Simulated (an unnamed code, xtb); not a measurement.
PBE against PBE0 for H6O2Si3 (SMILES O1[SiH2]O[SiH2][SiH2]1), multiplicity 1. Each level is taken at its own relaxed geometries (xtb for GFN2-xTB; the unnamed code for the rest; where no basis is named, def2-TZVP; DFT functionals carry a dispersion term only where D3 is named).

The structure compared is the lowest at PBE0 among those that both levels reach and that pass the checks made (modes over 15 cm⁻¹, clear bonding, no singlet with degenerate open orbitals and, where defined, T1 under 0.022 for singlets or 0.03 for open shells and <S²> within 0.1 of the pure value). Its geometry at PBE0:

```xyz
11

O     -1.4584     0.2494     0.1224
Si    -0.4849     1.4212     0.7504
O      1.0614     0.9143     0.4915
Si     1.4115    -0.5250    -0.2691
Si    -0.8497    -1.1217    -0.6003
H     -0.7339     1.5583     2.2033
H     -0.7199     2.7024     0.0468
H      2.2162    -0.2692    -1.4926
H      2.2025    -1.3982     0.6374
H     -1.3153    -1.2012    -2.0098
H     -1.3296    -2.3302     0.1202
```
Charge 0, spin multiplicity 1.

```csv
quantity,GFN2-xTB,PBE,PBE0,PBE − PBE0
"lost O–Si, Si–O, Si–H, Si–H; formed O–H, Si–Si, O–H, Si–H (bonds: 2 H–O, 5 H–Si, 2 O–Si, 2 Si–Si) (C1) above O1[SiH2]O[SiH2][SiH2]1 (C2v) (kcal/mol)",-,70.3,77.7,-7.4
mean O–Si bond (Å),1.640,1.675,1.656,+0.018
mean Si–H bond (Å),1.460,1.495,1.485,+0.010
mean Si–Si bond (Å),2.318,2.372,2.362,+0.010
highest mode (cm⁻¹),2382,2185,2254,-70
harmonic zero-point energy (kcal/mol),36.80,37.76,39.17,-1.42
```

A dash: that level gave no like point that passes the checks.

From some starts the two end differently, for example:
- H10 moved onto Si2: PBE gives same bonds (C2v minimum); PBE0 gives O=[SiH][SiH2]O[SiH3] (Cs minimum, +62.7 kcal/mol above the structure compared). PBE0 reaches the first structure from another start.

Energy differences are electronic, without zero-point terms. The ab initio and DFT runs are restricted. Only some starts were tried; other isomers or loose complexes may lie lower. Modes are matched by rank, not by symmetry. 

PBE0 is itself an approximate functional, so these are differences between two approximations. Differences are taken before rounding.
Bonds are judged by distance (1.2 times the sum of covalent radii, 1.32 for bridging hydrogen, 1.5 where pieces are held stiffly; atoms across a flat four-ring of two O, N, S or halogen bridges, and doubly bridged s-block atoms, are not joined).
